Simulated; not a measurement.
The numbers below are computed, except where a source is named.
Se III, configuration [Ar] 3d10 4s1 4p2 5s1 (not the ground configuration). Level of theory: scalar-relativistic Kohn-Sham, OLYP, spin-polarised, spherical densities, point nucleus; open shells are filled with parallel spins first (a radial shooting solver on a logarithmic mesh with Libxc functionals).

X-ray form factor f0, the Fourier transform of the density (f0(0) = 32):

sin(theta)/lambda (1/angstrom)  f0 (electrons)
0.05                                    31.378
0.1                                     29.921
0.15                                    28.263
0.2                                     26.638
0.25                                    25.036
0.3                                     23.448
0.4                                     20.428
0.5                                     17.702
0.6                                     15.268
0.8                                     11.374
1                                        8.828
1.25                                     7.045
1.5                                      6.064
2                                        4.767

The calculation behind this took 0.27 s of wall time on one thread (processor not recorded).
